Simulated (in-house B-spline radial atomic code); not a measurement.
Radial electron density of the francium ion Fr³⁺, [Xe] 4f14 5d10 6s2 6p4. All numbers are computed (scalar-relativistic (X2C) Hartree-Fock, spin-polarised, averaged over the determinants with the given up and down occupations; Fermi nucleus of rms radius 5.6951 fm) with an all-electron radial atomic-structure program (B-spline basis), not measured.

One-electron X2C: radii and densities carry no picture-change correction, so inner-shell <1/r> comes out high (for 1s by about 2 % at Z = 33, 5 % at 54, 10 % at 75, 30 % at 118) and <r> low.

Columns: r (bohr), 4πr²n(r) (electrons per bohr), bar.

```
 0.00023    4.553 #
0.000287     6.08 ##
0.000357    8.034 ##
0.000446    10.61 ###
0.000556    13.91 ####
0.000693    18.13 #####
0.000864    23.48 ######
 0.00108    30.28 ########
 0.00134    38.39 ##########
 0.00167    48.38 #############
 0.00209    60.39 ################
  0.0026    73.67 ###################
 0.00325    88.35 #######################
 0.00405    102.9 ###########################
 0.00505    116.2 ##############################
 0.00629      126 #################################
 0.00785    130.6 ##################################
 0.00978    128.7 ##################################
  0.0122    121.3 ################################
  0.0152    112.2 #############################
   0.019    108.2 ############################
  0.0236    115.6 ##############################
  0.0295    135.8 ####################################
  0.0368    158.7 ##########################################
  0.0458    168.2 ############################################
  0.0572    155.6 #########################################
  0.0713    135.3 ###################################
  0.0889    133.7 ###################################
   0.111      153 ########################################
   0.138    156.8 #########################################
   0.172    124.8 #################################
   0.215    94.53 #########################
   0.268    101.7 ###########################
   0.334    110.9 #############################
   0.416    85.23 ######################
   0.519    49.59 #############
   0.647    34.67 #########
   0.807    30.13 ########
    1.01    21.31 ######
    1.26    12.23 ###
    1.56    7.447 ##
    1.95    4.758 #
    2.43    2.491 #
    3.03   0.8638 
    3.78    0.175 
    4.72  0.01816 
    5.88 0.0008633 
    7.33 1.499e-05
```

On this grid the curve has 4 maxima, near 0.00785, 0.0458, 0.138, 0.334 bohr.

The 6s down radial function P(r) = rR(r), positive near the nucleus:

```csv
r (bohr),P
0.00023,0.02813
0.000357,0.03731
0.000556,0.04899
0.000864,0.06341
0.00134,0.08052
0.00209,0.09965
0.00325,0.1173
0.00505,0.1269
0.00785,0.1161
0.0122,0.06843
0.019,-0.02603
0.0295,-0.1361
0.0458,-0.1586
0.0713,0.01805
0.111,0.2321
0.172,0.03278
0.268,-0.3321
0.416,0.08328
0.647,0.4868
1.01,-0.3109
1.56,-0.9143
2.43,-0.5152
3.78,-0.08867
5.88,-0.003148
```

Time and hardware: the run behind this needed 0.78 s on one thread (processor not recorded).
